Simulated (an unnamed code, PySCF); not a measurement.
Noncovalent pair: N2 (SMILES N#N) (first 2 atoms) with GeH4 (SMILES [GeH4]); geometry from B3LYP-D3(BJ)/def2-TZVP.
(charge 0, multiplicity 1):
```tsv
atom	x (Å)	y (Å)	z (Å)
N	-0.4404	0.5123	0.1420
N	-0.1151	1.1897	-0.6487
Ge	0.1100	-0.3412	3.6003
H	1.3343	0.2669	2.9004
H	0.4435	-0.5942	5.0789
H	-0.2610	-1.6683	2.9242
H	-1.0714	0.6347	3.5030
```

Monomers are frozen at their geometry in the pair; levels with a basis set take the counterpoise correction.

Frozen-core correlation. Filled d and f shells under p-block atoms count as core. CBS: X⁻³ extrapolation of the correlation energy, Hartree–Fock from the larger set.

Codes used: unnamed code; PySCF for the dispersion terms. Each number belongs to the level named beside it.

The comparison value is -2.5 kJ/mol (MP2/CBS(aug-cc-pVTZ, aug-cc-pVQZ) + ΔCCSD(T)/aug-cc-pVTZ). It is a level with limits of its own, not the exact answer.

Task: Order these levels by how close they come to the comparison value for the interaction energy, closest first: PBE0/def2-TZVPPD, r2SCAN-D3(BJ)/def2-TZVPPD, BHLYP/def2-TZVPPD. Give each level's value less the comparison value.

Result: r2SCAN-D3(BJ)/def2-TZVPPD (0.5 kJ/mol), PBE0/def2-TZVPPD (2.1 kJ/mol), BHLYP/def2-TZVPPD (2.9 kJ/mol)
